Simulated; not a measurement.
Someone meant to run CCSD/6-31G* in the program on C$_{3}$H$_{3}$ (SMILES C#C[CH2]), doublet (typed; the unrestricted solution is spin-contaminated), at a GFN2-xTB geometry.

The input:
Input:
```yaml
crystal:
  periodic: [true, true, true]
  atoms:
    - {symbol: C, position_ang: [0.00115726, 0.01003220, 0.11038988]}
    - {symbol: C, position_ang: [0.01388675, 0.12038277, 1.32463807]}
    - {symbol: C, position_ang: [-0.01295680, -0.11232118, -1.23593195]}
    - {symbol: H, position_ang: [0.02483153, 0.21526197, 2.36864642]}
    - {symbol: H, position_ang: [0.90225786, -0.24555186, -1.78366465]}
    - {symbol: H, position_ang: [-0.93961264, -0.07827287, -1.77955781]}
basis:
  gaussian:
    orbitals: 6-31G*
magnetization: {spin_polarized: true, initial_magnetization: 1}
correlation: {method: ccsd}
```

The log (banner, timings and long lists left out):

```
Error: YAML parse error: error: line 2 column 3: crystal: missing field `lattice` (a structure is typed as `lattice` and `atoms`, a molecule's as `atoms` in Å alone, or read from a run's directory, `checkpoint`)
 --> <input>:2:3
  |
1 | crystal:
2 |   periodic: [true, true, true]
  |   ^ crystal: missing field `lattice` (a structure is typed as `lattice` and `atoms`, a molecule's as `atoms` in Å alone, or read from a run's directory, `checkpoint`)
3 |   atoms:
4 |     - {symbol: C, position_ang: [0.00115726, 0.01003220, 0.11038988…
  |
```

Problem. Find the mistake and give the fix.

Solution. periodic was left true beside a Gaussian basis. The program stops before any SCF cycle: `Error: YAML parse error: error: line 2 column 3: crystal: missing field 'lattice' (a structure is typed as 'lattice' and 'atoms', a molecule's as 'atoms' in Å alone, or read from a run's directory, 'checkpoint')`. Mend: periodic: [false, false, false].
```diff
 crystal:
-  periodic: [true, true, true]
+  periodic: [false, false, false]
   atoms:
```
The mended run converges to -115.62309 Eh.
